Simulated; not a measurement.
## Ligand exchange: CBrCl3 + C2H5FSn → CBrCl2F + C2H5ClSn

Species: CBrCl3 (bromotrichloromethane) `ClC(Cl)(Cl)Br`, singlet; C2H5FSn `C[CH2][Sn][F]`, singlet; CBrCl2F (bromodichlorofluoromethane) `FC(Cl)(Cl)Br`, singlet; C2H5ClSn `C[CH2][Sn][Cl]`, singlet. The partners trade Cl for F: C–Cl and Sn–F bonds give way to C–F and Sn–Cl.

Shapes, held fixed at every level: PBE0-D4/def2-TZVP. Flexible molecules stand in one conformer, not always the lowest. Programs: an electronic-structure code. The zero-point and thermal change to 298 K, harmonic and unscaled (PBE0-D4/def2-TZVP), is +2.8 kJ/mol.

```csv
level,kind,ΔH(298 K) (kJ/mol),less CCSD(T)/def2-TZVPP,core time (sum over the molecules)
r2SCAN-D4/def2-TZVPP,meta-GGA,-56.0,-7.1,63 s
BHLYP-D4/def2-TZVPP,global hybrid,-59.5,-10.6,39 s
PBE0-D4/def2-TZVPP,global hybrid,-56.1,-7.2,38 s
wB97M-V/def2-TZVPP,range-separated hybrid,-51.2,-2.3,2.3 min
CCSD(T)/def2-SVP,coupled cluster or CI,-60.9,-12.0,50 s
CCSD/def2-TZVPP,coupled cluster or CI,-52.3,-3.4,–
CCSD(T)/def2-TZVPP,coupled cluster or CI,-48.9,0.0,20 min
```

The highest level, CCSD(T)/def2-TZVPP, gives ΔH(298 K) = -48.9 kJ/mol; the levels span -60.9 to -48.9. The column of differences is taken from that level and isn't an error. No measured value is set beside it here. For atoms past krypton def2 sets carry core potentials with scalar relativity. Relativity is left out for Br. Outer-core shells of Br, Sn are correlated, in sets that cover them unevenly. Core time is wall time times threads, on shared x86 and Arm servers, and rough.

Cost: 28 timed runs behind this (inputs of 5 to 9 atoms) took 0.9 s to 2.1 min of wall time each (median 4.5 s), on 4 threads of Arm Neoverse V1 (where recorded). Of these: PBE0-D4/def2-TZVPP single point (4 runs), 0.9 to 3.6 s each; PBE0-D4/def2-TZVP vibrational analysis (4 runs), 30 s to 1.9 min each. Each time covers all that its run computed. Some hosts were shared with other jobs. The program was a development build.
